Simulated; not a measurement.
Two structures of CH₄BClO, closed shell, reached by relaxing down either side of one saddle point (PBE0-D4/def2-TZVP). Energies are electronic, without zero-point energy. Program: an electronic-structure code. Basis: def2-TZVPP and def2-QZVPP. Cores are frozen in the correlated methods. Extrapolation: Hartree–Fock as exp(−7.88 √X), correlation as X^−2.97. First:

```xyz
8
angstrom
B -0.2117 0.1187 0.4614
O -0.5790 -0.9549 1.1884
C 0.4384 -0.0316 -0.9436
H 0.5473 -1.0774 -1.2338
Cl -0.4880 1.7430 1.1506
H -0.9686 -0.7275 2.0380
H 1.4229 0.4451 -0.9620
H -0.1613 0.4846 -1.6990
```

Second:

```tsv
atom	x (Å)	y (Å)	z (Å)
B1	0.1724	0.4315	0.2578
O2	-0.2976	-0.9476	0.9019
C3	0.4445	0.4061	-1.1229
H4	-0.6625	-1.4972	0.1942
Cl5	0.1581	1.6129	1.5791
H6	-0.9663	-0.8037	1.5869
H7	0.7755	1.2866	-1.6596
H8	0.3760	-0.4886	-1.7376
```

Q: Which bonds change from the first to the second?

A: CH₄BClO ([CH3][B]([OH])[Cl]) → CH₂BCl ([CH2][B][Cl]) + H₂O (still joined by a long B–O bond); bonds formed: O2–H4; bonds broken: C3–H4; bonds weakened to dative contacts: B1–O2.

Q: Give the saddle point's structure and its height above each. (Judge from chemistry; the value comes from the calculation.)

A: The calculation gives: 3.798 eV above the first and 0.707 eV above the second (CCSD(T) at an estimated basis limit (MP2 extrapolated from triple and quadruple zeta, plus CCSD(T) − MP2 in triple zeta)).
```tsv
atom	x (Å)	y (Å)	z (Å)
B1	0.0596	0.4967	0.4364
O2	-0.3654	-0.8776	1.0038
C3	0.3245	0.2589	-0.9643
H4	0.2122	-1.0115	0.0155
Cl5	0.3975	1.7304	1.6225
H6	-1.3152	-1.0574	1.0105
H7	0.9958	0.8610	-1.5648
H8	-0.3088	-0.4005	-1.5598
```

No T1 diagnostic of these runs exceeds 0.013.

Labels in which every atom is bracketed show which atoms are joined, not bond orders.

For scale, one of the runs: CCSD(T)/def2-TZVPP, 191 basis functions, launched by `dft run in.yaml --threads 2 --pin off --events-out ev --progress --plain --max-ram 4352MiB`. Time: 66 s of wall clock on 2 CPU threads of an Arm Neoverse V2; the host was shared. Peak host memory: 2.1 GiB.
